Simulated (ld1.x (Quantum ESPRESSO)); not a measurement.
**Transferability test, TM potential for caesium (Cs)**

Cs (Z = 55), norm-conserving Troullier–Martins (Kleinman–Bylander form), made with ld1.x (Quantum ESPRESSO) 7.5 (PBE, scalar-relativistic). Core [Kr] 4d10, reference 5s2 5p6 5d0 6s1 6p0. Waves: 5s (bound): rc 1.75 bohr; 5p (bound): rc 2.65 bohr; 5d (bound, empty): rc 4.20 bohr. Local part: all-electron potential smoothed inside 1.60 bohr (lloc = -1). Core correction: Bessel-smoothed model core inside 1.00 bohr.

Occupied shells without a wave of their own: 6s. They enter only through the test configuration that unscreens the potential, and ld1.x also counts them in the model core charge.

Energies are relative to the spin-unpolarised reference configuration 5s2 5p6 5d0 6s1 6p0; without spin polarisation the order of configurations can differ from experiment.

ld1.x takes every shell without a wave as core, so the model core holds the 6s electrons as well and exchange and correlation see them twice. This cancels in the reference configuration, but the file is broken for other ones, and its errors say nothing about a proper core correction.

```csv
valence configuration,charge,ΔE all-electron (eV),error AE − PS (meV)
5s2 5p6 5d0 6s0 6p0,+1,3.864,-86
5s2 5p6 5d0 6s0.5 6p0,+0.5,1.471,-17
5s2 5p6 5d0 6s0 6p1,0,1.371,+7.6
5s2 5p5 5d0 6s1 6p0,+1,17.865,-21
5s2 5p6 5d0.5 6s0.5 6p0,0,0.843,+6.1
5s1 5p6 5d0 6s1 6p0,+1,31.683,+11
5s2 5p6 5d1 6s0 6p0,0,1.672,+4.2
```

Levels in the configuration 5s1 5p6 5d0 6s1 6p0:

| level | all-electron (eV) | pseudo (eV) |
| --- | --- | --- |
| 5s | -36.881 | -36.821 |
| 5p | -22.995 | -22.987 |
| 6s | -7.417 | -7.423 |

Note: ghost state, extra bound levels that the all-electron valence spectrum of the same l lacks: s at -38.0 eV. A true bound ghost makes a file unfit for plane-wave use.

The run behind this needed 1.8 s of wall time on one thread (processor not recorded).
